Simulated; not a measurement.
Results of a calculation; reference values are marked as such.
All-electron atom: U14+ in [Xe] 4f14 5d10. Code: a radial shooting solver on a logarithmic mesh with Libxc functionals. Model: Dirac Kohn-Sham, LB94 model potential, spin-unpolarised, spherical densities, finite nucleus; Fermi nuclear charge, rms radius 5.8571 fm.

Spin-orbit splittings of the eigenvalues, e(l+1/2) - e(l-1/2), with zeta = 2 splitting/(2l+1) and mean radii in bohr:

shell,occ.,splitting (eV),zeta (eV),<r> j=l-1/2,<r> j=l+1/2
2p,6,3855,2570,0.04565,0.05589
3p,6,887.4,591.6,0.1379,0.1563
3d,10,180.3,72.13,0.1348,0.1402
4p,6,230.4,153.6,0.3180,0.3544
4d,10,42.56,17.02,0.3508,0.3617
4f,14,11.22,3.205,0.3497,0.3551
5p,6,57.19,38.13,0.6843,0.7597
5d,10,8.915,3.566,0.8332,0.8562
6p,0,17.80,11.87,1.328,1.433

Cost: the calculation behind this needed 0.33 s of wall time on one thread (processor not recorded).
